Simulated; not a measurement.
C₄H₁₄Si₄⁻, a cluster cut from wurtzite SiC (hydrogen-capped). Total charge -1; doublet. Geometry PBE-D4/def2-SVP, that of the neutral singlet; atoms count from 1.

```xyz
22

Si    1.581    1.262   -0.153
C    -0.098    1.979    0.404
Si    0.065   -0.885   -1.824
C     1.366   -0.603   -0.465
C    -1.595   -0.147   -1.235
Si   -1.431    0.632    0.487
Si    0.817   -1.465    1.141
C    -0.847   -0.710    1.694
H     2.051    1.940   -1.416
H     2.627    1.484    0.911
H    -0.419    2.777   -0.299
H     0.010    2.459    1.400
H     0.511   -0.221   -3.103
H    -0.081   -2.362   -2.094
H     2.338   -1.032   -0.795
H    -1.944    0.619   -1.959
H    -2.372   -0.940   -1.212
H    -2.750    1.214    0.936
H     1.865   -1.270    2.209
H     0.669   -2.947    0.900
H    -0.744   -0.276    2.711
H    -1.617   -1.507    1.765
```

The highest occupied level of the charge -1 doublet lies above zero (up to 3.26 eV). By energy differences it is unbound by 1.83 eV (vertical, to the charge 0 singlet, at PBE0-D4/def2-SVP) and held by the finite basis.

**Question.** Estimate the Mulliken populations from the PBE0/def2-SVP orbitals of the program.

**Answer.** 
```
atom  charge (e)  spin (α − β)
 Si1        0.32          0.31
  C2       -0.44         -0.03
 Si3        0.32          0.31
  C4       -0.49         -0.18
  C5       -0.44         -0.03
 Si6        0.52          0.00
 Si7        0.32          0.31
  C8       -0.44         -0.03
  H9       -0.13          0.00
 H10       -0.13          0.00
 H11        0.04          0.03
 H12        0.04          0.03
 H13       -0.13          0.00
 H14       -0.13          0.00
 H15        0.00          0.09
 H16        0.04          0.03
 H17        0.04          0.03
 H18       -0.16          0.04
 H19       -0.13          0.00
 H20       -0.13          0.00
 H21        0.04          0.03
 H22        0.04          0.03
```
Mulliken values and Mayer orders depend strongly on the basis.

**Question.** Where does the spin sit?

**Answer.** Summed by element: Si 0.92, C -0.27, H 0.35, of 1 unpaired in all. Largest on single atoms: Si3 0.31, Si1 0.31, Si7 0.31.

**Question.** And the Mayer bond orders between bonded heavy atoms (over 0.3)?

**Answer.** Si1–C2 0.96 (1.91 Å); Si1–C4 0.76 (1.90 Å); C2–Si6 0.99 (1.90 Å); Si3–C4 0.76 (1.90 Å); Si3–C5 0.96 (1.91 Å); C4–Si7 0.76 (1.90 Å); C5–Si6 0.99 (1.90 Å); Si6–C8 0.99 (1.90 Å); Si7–C8 0.96 (1.91 Å).
